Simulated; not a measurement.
Reaction (ligand exchange at the Se–C bond): `[F][Zn][CH2][SeH]` + H₂Se → `[SeH][SeH]` + `[CH3][Zn][F]`

Isolated molecules relaxed with PBE0-D4/def2-TZVP; ΔE leaves out vibrations. CBS: MP2 limit from def2 TZ/QZ plus the TZ coupled-cluster correction, frozen cores. DFT in def2-TZVPP. For Se outer-core shells are correlated without core-valence functions, which leaves a few kJ/mol of doubt a bond. Scalar relativity is left out up to krypton. Each species was taken in one conformer, which may not be the lowest.

```json
{"level": "B2PLYP", "ΔE (eV)": "-0.61"}
{"level": "revPBE", "ΔE (eV)": "-0.68"}
{"level": "r2SCAN0", "ΔE (eV)": "-0.62"}
{"level": "HF/CBS(def2)", "ΔE (eV)": "-0.59"}
```

**Question.** What does CCSD(T)/CBS give? (Best estimate.)

**Answer.** Computed: -0.54 eV. The listed levels differ from it by -0.07, -0.14, -0.08, -0.05 eV.

Largest T1 diagnostic among the species: 0.016.

Leaving LDA and LC-ωPBE aside and taking each functional with its dispersion term where it has one, the values, not all of them listed here, spread over 0.12 eV, from BLYP-D4 to PBE-QIDH. LDA lies +0.06 eV from PBE without D4. From PBE to PBE0 (25 % exact exchange), in def2-TZVPP and without D4, ΔE moves by +0.03 eV. In def2-TZVPP, CCSD(T) changes the Hartree–Fock value by +0.09 eV (the triples alone add +0.00 eV) and MP2 changes it by +0.08 eV.

CCSD(T)/CBS has its own doubt, a few kJ/mol and more with outer-core shells, so smaller differences from it don't rank the levels.

Wall times of runs on species here (3 to 7 atoms): BLYP-D4/def2-TZVPP single point (4 runs), 0.5 to 2.2 s each; PBE0-D4/def2-TZVP vibrational analysis (4 runs), 4.5 s to 2.5 min each. They ran on 2 to 4 threads of various AMD EPYC, Arm Neoverse and Intel Xeon processors (where recorded). Some hosts were shared with other jobs. The program was a development build.
